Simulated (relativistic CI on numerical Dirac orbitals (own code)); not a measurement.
**Level scheme of Mt II**

Method of calculation: Dirac-Coulomb-Breit CI, KLI orbitals optimised for each configuration, model QED (radiative potential, 1s self-energy scaled to tabulated hydrogen-like ionisation energies), valence Slater integrals scaled by 0.85, P86 correlation energy added to each configuration (own radial code, finite nucleus).

CI space (outside the closed core [Rn] 5f14): 6d⁶7s², 6d⁷7s, 6d⁸, 6d⁶7s7p, 6d⁷7p, 6d⁵7s²7p, 6d⁵7s²6f, 6d⁷7d, 6d⁷6f, 6d⁶7s8s, 6d⁵7s²8s, 6d⁷8s, 6d⁵7s²9s, 6d⁶8s², 6d⁵7p8s², 6d⁵6f8s². Double excitations out of closed p, d and f shells are left out; levels of such configurations are missing from the list, as are those of other unlisted configurations, and high levels can miss mixing partners.

The lowest level is 6d⁶7s² ⁵D4, with 52 % of that term; Hund's rules for 6d⁶7s² give ⁵D with J = 4, in agreement.

| No. | Configuration | Term | J | E (eV) | % | Next component (%) | Lifetime (s) |
| --- | --- | --- | --- | --- | --- | --- | --- |
| 1 | 6d⁶7s² | ⁵D | 4 | 0.0000 | 52 | 32 ³F |  |
| 2 | 6d⁶7s² | ³P | 2 | 0.0377 | 40 | 16 ⁵D | 3.22e+09 |
| 3 | 6d⁷7s | ⁵F | 5 | 0.9646 | 80 | 17 ³G |  |
| 4 | 6d⁶7s² | ⁵D | 0 | 1.1969 | 38 | 35 ³P | 1.80e+01 |
| 5 | 6d⁶7s² | ⁵D | 3 | 1.3193 | 73 | 16 ³F | 2.45e-02 |
| 6 | 6d⁶7s² | ⁵D | 1 | 1.4077 | 48 | 27 ³P | 2.30e-02 |
| 7 | 6d⁶7s² | ⁵D | 4 | 1.7986 | 29 | 15 ³G | 2.31e-02 |
| 8 | 6d⁷7s | ⁵F | 4 | 1.9862 | 56 | 8 6d⁶7s² ³H |  |
| 9 | 6d⁶7s² | ³F | 2 | 2.0926 | 25 | 24 ¹D | 3.96e-02 |
| 10 | 6d⁷7s | ³P | 2 | 2.2379 | 31 | 22 6d⁶7s² ⁵D |  |
| 11 | 6d⁷7s | ⁵F | 3 | 2.3316 | 41 | 25 ³D |  |
| 12 | 6d⁶7s² | ³G | 5 | 2.4354 | 52 | 39 ³H | 7.64e-02 |
| 13 | 6d⁶7s² | ³H | 6 | 2.4977 | 74 | 21 ¹I | 2.74e+01 |
| 14 | 6d⁶7s² | ³F | 3 | 2.5277 | 27 | 19 ³G | 4.15e-02 |
| 15 | 6d⁷7s | ³D | 1 | 2.5809 | 27 | 25 ⁵F |  |
| 16 | 6d⁷7s | ⁵F | 2 | 2.6653 | 45 | 24 ³D |  |
| 17 | 6d⁷7s | ³F | 4 | 2.9508 | 23 | 20 ⁵F | 3.90e-02 |
| 18 | 6d⁷7s | ³P | 1 | 3.0441 | 23 | 21 6d⁶7s² ³P |  |
| 19 | 6d⁶7s² | ⁵D | 2 | 3.0634 | 35 | 16 ³P | 1.19e-02 |
| 20 | 6d⁷7s | ⁵P | 3 | 3.0890 | 53 | 38 ⁵F | 3.93e-02 |
| 21 | 6d⁶7s² | ³P | 0 | 3.1195 | 53 | 26 6d⁷7s ³P |  |
| 22 | 6d⁵7s²7p | ⁷P° | 2 | 3.2529 | 25 | 15 ⁵P° |  |
| 23 | 6d⁶7s² | ³G | 4 | 3.3643 | 24 | 22 ¹G |  |
| 24 | 6d⁶7s² | ³D | 2 | 3.3667 | 29 | 22 ³F |  |
| 25 | 6d⁷7s | ³G | 5 | 3.4768 | 34 | 26 ³H |  |
| 26 | 6d⁶7s² | ³P | 1 | 3.5904 | 25 | 20 6d⁷7s ⁵P |  |
| 27 | 6d⁶7s² | ³F | 3 | 3.6072 | 24 | 21 ³D |  |
| 28 | 6d⁶7s7p | ⁷D° | 4 | 3.6219 | 26 | 26 ⁷P° | 1.96e-07 |
| 29 | 6d⁵7s²7p | ⁵P° | 3 | 3.6543 | 19 | 16 ³D° | 3.97e-07 |
| 30 | 6d⁶7s² | ¹F | 3 | 3.6752 | 31 | 12 6d⁷7s ³F |  |
| 31 | 6d⁶7s² | ⁵D | 0 | 3.7282 | 40 | 37 ¹S |  |
| 32 | 6d⁶7s² | ³F | 4 | 3.8333 | 17 | 16 ³H |  |
| 33 | 6d⁷7s | ⁵P | 2 | 3.9457 | 28 | 12 6d⁶7s² ³F |  |
| 34 | 6d⁶7s² | ³D | 1 | 4.1692 | 38 | 27 6d⁷7s ⁵F |  |
| 35 | 6d⁶7s7p | ⁷D° | 5 | 4.2777 | 30 | 29 ⁵F° | 5.68e-08 |
| 36 | 6d⁶7s² | ³F | 3 | 4.3049 | 32 | 32 ³G |  |
| 37 | 6d⁷7s | ³H | 6 | 4.4065 | 73 | 26 6d⁶7s² ¹I |  |
| 38 | 6d⁸ | ³F | 4 | 4.4093 | 30 | 24 6d⁷7s ³F |  |
| 39 | 6d⁶7s7p | ⁷D° | 3 | 4.5251 | 37 | 15 ⁷P° | 3.16e-07 |
| 40 | 6d⁶7s7p | ⁷D° | 2 | 4.6445 | 18 | 17 ⁵P° | 2.99e-07 |
| 41 | 6d⁷7s | ⁵P | 1 | 4.6700 | 53 | 12 ³P |  |
| 42 | 6d⁷7s | ³P | 0 | 4.6973 | 60 | 16 6d⁶7s² ¹S |  |
| 43 | 6d⁷7s | ⁵P | 2 | 4.7267 | 20 | 18 ⁵F |  |
| 44 | 6d⁶7s² | ³G | 5 | 4.7370 | 40 | 32 ³H |  |
| 45 | 6d⁵7s²7p | ⁷P° | 2 | 4.7474 | 25 | 15 ³F° |  |

Energies count from the lowest computed level; ° marks odd parity; lifetimes are radiative, by E1, M1, E2 decay to levels of this space only; some are left blank where a channel outside the calculation adds to the decay or the decay crosses a small, uncertain gap.

The mean weight of the leading LS term, summed over parents, in these 45 levels is 38 %, and that of the leading jj configuration (from the same eigenvectors) 55 %, so jj coupling describes them better and the LS labels are nominal.

Correlation outside the listed configurations is missing or only estimated: errors of thousands of cm⁻¹ between configurations and terms are usual at this charge. Rates and lifetimes follow the computed energies and can be off by large factors. The fine structure of a lone outer electron comes out too small, for d and f at times inverted, and misplaced configurations move strength between like terms.

LS names give the leading component of a level, which can be under half, so a name can repeat, a term be missing and a line seem to break the LS rules.

Timing: the calculation behind this took 5.2 s (wall time) on one thread of AMD EPYC 7R43 (Zen 3). The host was shared with other jobs, which can slow a run.
